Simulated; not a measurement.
Values are calculated unless marked as measured or tabulated.
Species: Bk. Configuration: [Xe] 4f14 5d10 5f9 6p6 7s2 7p2 (not the ground configuration). Level of theory: Dirac Kohn-Sham, AM05, spin-unpolarised, spherical densities, finite nucleus; open shells fill j = l - 1/2 first; Fermi nuclear charge, rms radius 5.82 fm (estimated from 0.836 A^(1/3) + 0.57 fm) (a radial shooting solver on a logarithmic mesh with Libxc functionals).

Unscreened Slater integrals over Kohn-Sham orbitals (hartree). Large and small components are both included. Empty in this configuration: 7p3/2.

integral             value
F0(7p1/2,7p1/2)    0.21352
F0(7p1/2,7s1/2)    0.23507
G1(7p1/2,7s1/2)    0.15051
F0(7p1/2,5f7/2)    0.27511
G4(7p1/2,5f7/2)   0.010857
F0(7p1/2,5f5/2)    0.27558
G2(7p1/2,5f5/2)   0.011566
F0(7p1/2,7p3/2)    0.19346
G2(7p1/2,7p3/2)   0.097562
F0(7s1/2,7s1/2)    0.26728
F0(7s1/2,5f7/2)    0.33788
G3(7s1/2,5f7/2)   0.019858
F0(7s1/2,5f5/2)    0.33868
G3(7s1/2,5f5/2)   0.018823
F0(7s1/2,7p3/2)    0.20780
G1(7s1/2,7p3/2)    0.10153
F0(5f7/2,5f7/2)    0.77750
F2(5f7/2,5f7/2)    0.38546
F4(5f7/2,5f7/2)    0.25121
F6(5f7/2,5f7/2)    0.18424
F0(5f7/2,5f5/2)    0.78761
F2(5f7/2,5f5/2)    0.39069
F4(5f7/2,5f5/2)    0.25475
G2(5f7/2,5f5/2)    0.39013
G4(5f7/2,5f5/2)    0.25445
G6(5f7/2,5f5/2)    0.18668
F0(5f7/2,7p3/2)    0.23338
F2(5f7/2,7p3/2)   0.034012
G2(5f7/2,7p3/2)  0.0082469
G4(5f7/2,7p3/2)  0.0073980
F0(5f5/2,5f5/2)    0.79811
F2(5f5/2,5f5/2)    0.39640
F4(5f5/2,5f5/2)    0.25869
F0(5f5/2,7p3/2)    0.23370
F2(5f5/2,7p3/2)   0.033010
G2(5f5/2,7p3/2)  0.0079603
G4(5f5/2,7p3/2)  0.0071399
F0(7p3/2,7p3/2)    0.17898
F2(7p3/2,7p3/2)   0.096598

Time and hardware: the run behind this took 0.22 s of wall time on one thread (processor not recorded).
